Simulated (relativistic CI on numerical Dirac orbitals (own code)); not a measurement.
# Electric-dipole transitions in At³⁺

Computed by Dirac-Coulomb-Breit CI, KLI orbitals optimised for each configuration, model QED, valence Slater integrals scaled by 0.85, P86 correlation estimate, and configurations built on the next ion tied to the tabulated ionisation energy (semi-empirical) (own radial code, finite nucleus).

Configuration list (outside the closed core [Xe] 4f14 5d10): 6s2 6p2, 6s2 6p 6d, 6s2 6p 7s, 6s2 6p 7p, 6s2 6p 7d, 6s2 6p 8s, 6s2 6p 6f, 6s2 6p 7f, 6s 6p3, 6p4, 6s2 6d2, 6s 6p2 6d, 6s2 5f2, 6s2 6p 5f, 6s 6p2 6f, 6s2 6f2, 6s2 6p 8p, 6s2 5f 6d, 6s2 5g2, 6p2 6d2, 6s2 6p 8d, 6s2 6p 5g, 6s 6p2 7s, 6s2 6p 8f. Levels of other configurations are missing.

| λ vac (Å) | Lower | Upper | A (s⁻¹) | E lower (cm⁻¹) | E upper (cm⁻¹) |
| --- | --- | --- | --- | --- | --- |
| 500.20 | 6s2 6p2 3P_2 [4] | 6s2 6p 7d 1F°_3 [99] | 4.10e+09 | 62229.0 | 262148.8 |
| 611.91 | 6s2 6p2 3P_2 [4] | 6s2 6p 7d 3D°_1 [59] | 8.40e+09 | 62229.0 | 225652.6 |
| 612.42 | 6s2 6p2 3P_1 [2] | 6s2 6p 6d 3D°_2 [35] | 4.93e+09 | 26542.1 | 189829.9 |
| 619.06 | 6s2 6p2 3P_1 [2] | 6s2 6p 6d 3P°_1 [34] | 1.64e+10 | 26542.1 | 188077.8 |
| 621.90 | 6s2 6p2 3P_1 [2] | 6s2 6p 6d 3P°_0 [33] | 1.73e+10 | 26542.1 | 187339.1 |
| 624.01 | 6s2 6p2 3P_2 [4] | 6s2 6p 7d 3D°_1 [54] | 6.08e+09 | 62229.0 | 222482.2 |
| 631.37 | 6s2 6p2 1D_2 [3] | 6s2 6p 6d 3D°_2 [35] | 1.86e+10 | 31445.4 | 189829.9 |
| 636.83 | 6s2 6p2 3P_1 [2] | 6s2 6p 7s 1P°_1 [30] | 7.05e+09 | 26542.1 | 183570.3 |
| 639.07 | 6s2 6p2 3P_0 [1] | 6s2 6p 6d 3D°_1 [15] | 2.14e+10 | 0.0 | 156478.6 |
| 655.40 | 6s2 6p2 1D_2 [3] | 6s2 6p 6d 3D°_3 [31] | 1.49e+10 | 31445.4 | 184024.0 |
| 657.35 | 6s2 6p2 1D_2 [3] | 6s2 6p 7s 1P°_1 [30] | 1.04e+10 | 31445.4 | 183570.3 |
| 662.62 | 6s2 6p2 1S_0 [5] | 6s2 6p 7d 3D°_1 [59] | 6.40e+09 | 74735.4 | 225652.6 |
| 699.79 | 6s2 6p2 3P_1 [2] | 6s2 6p 6d 3D°_2 [18] | 7.28e+09 | 26542.1 | 169441.9 |
| 724.66 | 6s2 6p2 1D_2 [3] | 6s2 6p 6d 3D°_2 [18] | 2.69e+09 | 31445.4 | 169441.9 |
| 732.13 | 6s2 6p2 3P_2 [4] | 6s2 6p 6d 1P°_1 [37] | 6.57e+09 | 62229.0 | 198817.3 |
| 755.21 | 6s2 6p2 3P_2 [4] | 6s2 6p 6d 1F°_3 [36] | 1.56e+10 | 62229.0 | 194641.8 |
| 769.25 | 6s2 6p 6d 3D°_2 [18] | 6s2 6p 7f 3F_3 [173] | 4.45e+09 | 169441.9 | 299438.7 |
| 805.92 | 6s2 6p2 1S_0 [5] | 6s2 6p 6d 1P°_1 [37] | 6.93e+09 | 74735.4 | 198817.3 |
| 895.91 | 6s2 6p2 1D_2 [3] | 6s2 6p 6d 3F°_3 [10] | 1.18e+09 | 31445.4 | 143064.0 |
| 1376.3 | 6s2 6p 5f 3G_5 [43] | 6s2 6p 5g 3H°_6 [146] | 1.43e+09 | 213488.8 | 286147.4 |
| 1423.5 | 6s2 6p 5f 3G_3 [24] | 6s2 6p 5g 3H°_4 [74] | 1.46e+09 | 178930.9 | 249179.3 |
| 1469.9 | 6s2 6p 5f 3D_3 [25] | 6s2 6p 5g 3F°_4 [76] | 1.49e+09 | 181159.6 | 249192.4 |
| 1501.3 | 6s2 6p 5f 3G_4 [28] | 6s2 6p 5g 3H°_5 [75] | 1.52e+09 | 182581.0 | 249190.0 |
| 2064.6 | 6s2 6p 7p 3D_1 [19] | 6s2 6p 7d 3F°_2 [50] | 9.60e+08 | 172715.8 | 221152.2 |
| 2396.5 | 6s2 6p 7p 3D_2 [27] | 6s2 6p 7d 3F°_3 [57] | 5.67e+08 | 182580.5 | 224307.6 |
| 2431.1 | 6s2 6p 7p 3P_1 [29] | 6s2 6p 7d 3P°_2 [56] | 8.11e+08 | 182771.5 | 223905.9 |
| 2480.3 | 6s2 6p 7p 3D_3 [46] | 6s2 6p 7d 3F°_4 [91] | 8.17e+08 | 218079.3 | 258396.5 |
| 2722.8 | 6s2 6p 7s 3P°_2 [26] | 6s2 6p 7p 3D_3 [46] | 4.41e+08 | 181351.7 | 218079.3 |
| 6473.8 | 6s2 6p 6f 3G_3 [63] | 6s2 6p 5g 3H°_4 [74] | 1.17e+08 | 233732.4 | 249179.3 |
| 7328.4 | 6s2 6p 6f 3G_4 [65] | 6s2 6p 5g 3H°_5 [75] | 7.83e+07 | 235544.5 | 249190.0 |

Terms are leading LS components. Brackets give the number of a level in order of energy, since labels repeat. The list gives strong lines, with weight on those to low levels, without configurations that were not tied to measured data, without lines whose two gauges differ by over a factor of 2.5, among the lowest 201 of 459 levels, so that lines to higher ones, which can be the strongest, are missing, and without lines across small gaps between configurations, and without 2 lines that miss the measured interval by over 3.5 %, start from a term whose rates miss tabulated ones by over 60 %, have gauges far apart or, lacking measured levels, span too small a gap for the errors found; lines with a level outside our table were not tested and can miss by more. Levels whose partners in the same complex of configurations lie outside the list can be far off, and so can their lines. Rates are taken at the computed energies, electric ones in the length gauge.

Configurations that consist of the next ion and one excited electron were tied to the tabulated ionisation energy; Rydberg ones are usually within 1,000 to 3,000 cm⁻¹ and the lowest ones within about 6,000 (9,000 in d shells), while levels on excited terms of the next ion carry the error of that term, and the other configurations can be misplaced by 10,000 cm⁻¹ or more. Rates follow the energies as ν³ (E1, M1) or ν⁵ (E2), so rates, branching and lifetimes can be off by large factors. The fine structure of a lone outer electron comes out too small, for d and f at times inverted, and misplaced configurations move strength between like terms.

LS names give the leading component of a level, which can be under half, so a name can repeat, a term be missing and a line seem to break the LS rules.

Run time: the calculation behind this took 5.8 s of wall time on one thread (processor not recorded).
